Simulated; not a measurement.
The gradient vanishes at this geometry of BH(SiH3)2.

```xyz
10

B     -0.5485     0.0000     0.6126
H     -1.4004     0.0000     1.4493
Si    -1.1684     0.0000    -1.3112
H     -0.0611     0.0000    -2.2937
H     -2.0037    -1.2027    -1.5497
H     -2.0037     1.2027    -1.5497
Si     1.4084     0.0000     1.1035
H      1.7058     0.0000     2.5530
H      2.0358    -1.1986     0.4931
H      2.0358     1.1986     0.4931
```
Charge 0, spin multiplicity 1.

Minimum or saddle, according to frozen-core MP2/def2-TZVP, restricted?

First-order saddle, 64i cm⁻¹. Harmonic wavenumbers (cm⁻¹): 64i, 40, 128, 378, 459, 467, 515, 694, 738, 768, 891, 930 (the lowest ones). The lowest imaginary mode moves mainly H8, H9, H10, H5, H6. Stepping along it and relaxing lowers the energy by 0.60 kJ/mol: the bonds are kept, in a shape that is trigonal planar (that point against this one: another conformation, H–Si–B–Si torsions 26/91/92/150° against 0/58/121/180°), and the point group is then C2 (minimum).
